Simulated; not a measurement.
Cr(C6H5SMe)(CO)3 (C10H8CrO3S). The state is a triplet with charge 0. Geometry PBE-D4/def2-SVP; atoms count from 1.

```tsv
atom	x (Å)	y (Å)	z (Å)
Cr1	0.721	1.339	0.446
C2	-0.416	-0.829	-0.932
S3	0.108	-2.358	-1.601
C4	-0.529	-3.569	-0.409
C5	0.177	0.358	-1.533
C6	-0.426	1.645	-1.337
C7	-1.283	1.815	-0.216
C8	-1.511	0.686	0.631
C9	-1.250	-0.655	0.170
H10	-0.177	-4.555	-0.765
H11	-1.637	-3.572	-0.381
H12	-0.117	-3.379	0.603
H13	0.916	0.227	-2.337
H14	-0.196	2.480	-2.014
H15	-1.720	2.795	0.025
H16	-2.090	0.822	1.556
H17	-1.651	-1.505	0.738
C18	0.698	2.086	2.145
O19	0.646	2.502	3.235
C20	2.293	2.114	-0.181
O21	3.289	2.549	-0.605
C22	1.742	-0.075	1.158
O23	2.412	-0.919	1.603
```

Single mean-field runs in def2-TZVP are fitted with def2-universal-jkfit. At PBE0-D4/def2-TZVP a singlet of charge 0 lies 1.78 eV below the triplet, each at its own geometry.

(1) Estimate the Mulliken populations from the PBE0/def2-TZVP orbitals of the program.

(2) Where does the spin sit?

(3) And the Mayer bond orders between heavy atoms (over 0.3)?

Results:

(1) 
| atom | charge (e) | spin (α − β) | d electrons |
| --- | --- | --- | --- |
| Cr1 | 0.13 | 1.64 | 4.95 |
| C2 | 0.13 | 0.06 | – |
| S3 | -0.02 | 0.02 | – |
| C4 | -0.41 | 0.00 | – |
| C5 | -0.15 | 0.15 | – |
| C6 | -0.19 | -0.04 | – |
| C7 | -0.16 | -0.05 | – |
| C8 | -0.10 | 0.18 | – |
| C9 | -0.20 | 0.11 | – |
| H10 | 0.17 | 0.00 | – |
| H11 | 0.15 | 0.00 | – |
| H12 | 0.16 | 0.00 | – |
| H13 | 0.15 | -0.01 | – |
| H14 | 0.15 | 0.01 | – |
| H15 | 0.14 | 0.01 | – |
| H16 | 0.15 | -0.01 | – |
| H17 | 0.14 | -0.01 | – |
| C18 | 0.05 | -0.06 | – |
| O19 | -0.15 | 0.03 | – |
| C20 | 0.05 | -0.06 | – |
| O21 | -0.14 | 0.04 | – |
| C22 | 0.06 | -0.03 | – |
| O23 | -0.13 | 0.02 | – |
Mulliken values depend strongly on the basis.

(2) Summed by element: Cr 1.64, C 0.26, S 0.02, H -0.01, O 0.08, of 2 unpaired in all. Largest on single atoms: Cr1 1.64, C8 0.18, C5 0.15.

(3) Cr1–C5 0.42 (2.27 Å); Cr1–C6 0.39 (2.14 Å); Cr1–C7 0.37 (2.16 Å); Cr1–C8 0.37 (2.33 Å); Cr1–C18 1.09 (1.86 Å); Cr1–C20 1.05 (1.86 Å); Cr1–C22 1.02 (1.88 Å); C2–S3 1.19 (1.75 Å); C2–C5 1.10 (1.46 Å); C2–C9 1.39 (1.39 Å); S3–C4 1.06 (1.81 Å); C5–C6 1.21 (1.43 Å); C6–C7 1.28 (1.42 Å); C7–C8 1.24 (1.43 Å); C8–C9 1.21 (1.44 Å); C18–O19 2.17 (1.17 Å); C20–O21 2.19 (1.17 Å); C22–O23 2.21 (1.16 Å).
